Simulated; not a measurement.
# A reaction path, image by image

CH4BClO, closed shell, from CH₄BClO ([CH3][O][BH][Cl]) to a complex of CH₂BClO ([Cl][B]1[CH2][O]1) + H₂; PBE0-D4/def2-SVP. Settings:

```yaml
hamiltonian: {xc: pbe0, dispersion: d4}
neb:
  images: 5
  climbing: true
  max_iterations: 40
  initial_path: idpp
```

First end:

B1  (0.429, -0.194, 1.185)
H2  (1.521, 0.202, 0.904)
O3  (-0.569, -0.248, 0.301)
C4  (-0.397, 0.165, -1.042)
H5  (0.622, 0.513, -1.227)
Cl6  (0.114, -0.729, 2.828)
H7  (-1.102, 0.970, -1.253)
H8  (-0.618, -0.680, -1.697)
(Å)

Second end:

```tsv
atom	x (Å)	y (Å)	z (Å)
B1	-0.0877	0.1457	1.3192
H2	1.1942	-1.0857	-1.6846
O3	-0.3645	-0.8000	0.4320
C4	-0.8150	0.6059	0.0876
H5	1.5813	-0.8368	-2.2732
Cl6	0.6821	0.2721	2.8469
H7	-1.8965	0.6947	0.0503
H8	-0.2941	1.0041	-0.7782
```

The ends were relaxed with PBE0-D4 in triple zeta, so they are not quite minima here (largest force components 0.53 and 0.43 eV/Å).

Energies along the converged band: It took 23 iterations. Path lengths are measured after rigid turns and shifts between images are taken out.
| image | path length (Å) | energy (kcal/mol) |
| --- | --- | --- |
| 0 | 0.00 | 0.00 |
| 1 | 1.09 | 7.13 |
| 2 | 2.17 | 21.53 |
| 3 (climbing) | 3.26 | 64.40 |
| 4 | 4.52 | 51.54 |
| 5 | 5.78 | 49.03 |
| 6 | 7.05 | 49.13 |
Energies count from the first end.

The images between the ends:
Image 1:
```xyz
8
angstrom
B 0.4527 -0.3756 1.1015
H 1.6171 -0.2713 0.7938
O -0.5073 -0.5916 0.1906
C -0.4005 0.1751 -0.9883
H 0.5262 0.7704 -0.9733
Cl -0.0157 -0.1182 2.7727
H -1.2592 0.8624 -1.0074
H -0.4133 -0.4512 -1.8898
```

Image 2:
```xyz
8
angstrom
B 0.4769 -0.4856 0.8587
H 1.6388 -0.5487 0.5362
O -0.4999 -0.9735 0.0368
C -0.4636 0.1844 -0.7915
H 0.5224 0.6995 -0.5962
Cl 0.0836 0.3544 2.3621
H -1.3124 0.8451 -0.5494
H -0.4459 -0.0756 -1.8569
```

Image 3:
```xyz
8
angstrom
B 0.2922 -0.2359 0.5671
H 1.5006 -0.5871 0.1169
O -0.6960 -1.0596 0.0069
C -0.6905 0.1985 -0.6074
H 1.1138 0.1868 -0.3442
Cl 0.4308 0.3930 2.2260
H -1.4644 0.9053 -0.2772
H -0.4866 0.1991 -1.6881
```

Image 4:
```xyz
8
angstrom
B -0.1408 0.0125 0.8101
H 1.7751 -0.8928 -0.3987
O -0.9597 -0.8899 0.2893
C -0.8790 0.4174 -0.4431
H 1.7095 -0.1890 -0.6793
Cl 0.7730 0.2273 2.2580
H -1.8056 0.9969 -0.3800
H -0.4727 0.3178 -1.4564
```

Image 5:
```xyz
8
angstrom
B -0.1930 0.2312 1.0282
H 1.4550 -1.2505 -0.9644
O -0.7948 -0.7565 0.3837
C -0.9315 0.6116 -0.2314
H 2.0909 -0.9368 -1.2407
Cl 0.7648 0.4300 2.4458
H -1.9633 0.9803 -0.2193
H -0.4283 0.6905 -1.2020
```

The band counts as converged below 0.05 eV/Å. Hardware: 2 CPU threads of an Arm Neoverse V2, shared host. Wall time about 3.4 min.
